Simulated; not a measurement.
Someone proposes this structure and relaxes it. H8Si4, drawn as [SiH3][SiH]1[SiH2][SiH2]1.

```xyz
12

Si     2.0619    -0.1054     0.3617
Si    -1.5510    -0.9483     0.2834
Si    -1.3565     1.2282    -0.1913
Si     0.2072    -0.2095    -0.8756
H      2.9521     0.9327    -0.1784
H      2.7433    -1.4079     0.3317
H      1.6987     0.2289     1.7467
H     -1.2393    -1.2902     1.6792
H     -2.5498    -1.6547    -0.5322
H     -2.2506     1.6923    -1.2624
H     -0.9401     2.0582     0.9488
H      0.2243    -0.5243    -2.3117
```
Charge 0, spin multiplicity 1.

Method: PBE-D3(BJ)/def2-TZVP, restricted as run.

After 8 energy evaluations the energy has fallen by 39.55 kJ/mol and the intended bonds are there. The end point (Cs): minimum.

Final geometry:
Bonds (Å): Si1–Si4 2.328, Si1–H5 1.497, Si1–H6 1.497, Si1–H7 1.496, Si2–Si3 2.332, Si2–Si4 2.344, Si2–H8 1.493, Si2–H9 1.493, Si3–Si4 2.344, Si3–H10 1.493, Si3–H11 1.493, Si4–H12 1.496; angles (°): Si4–Si1–H5 111.6, Si4–Si1–H6 111.6, Si4–Si1–H7 107.0, H5–Si1–H6 108.8, H5–Si1–H7 108.8, H6–Si1–H7 108.8, Si3–Si2–Si4 60.2, Si3–Si2–H8 120.7, Si3–Si2–H9 116.9, Si4–Si2–H8 118.2, Si4–Si2–H9 118.6, H8–Si2–H9 112.8, Si2–Si3–Si4 60.2, Si2–Si3–H10 116.9, Si2–Si3–H11 120.7, Si4–Si3–H10 118.6, Si4–Si3–H11 118.2, H10–Si3–H11 112.8, Si1–Si4–Si2 114.3, Si1–Si4–Si3 114.3, Si1–Si4–H12 117.5, Si2–Si4–Si3 59.7, Si2–Si4–H12 119.2, Si3–Si4–H12 119.2.

Another start of this set ends 75.2 kJ/mol lower at this level ([SiH2]1[SiH2][SiH2][SiH2]1; D2d). Bonds are judged by distance (1.2 times the sum of covalent radii, 1.32 for bridging hydrogen, 1.5 where pieces are held stiffly; atoms across a flat four-ring of two O, N, S or halogen bridges, and doubly bridged s-block atoms, are not joined).
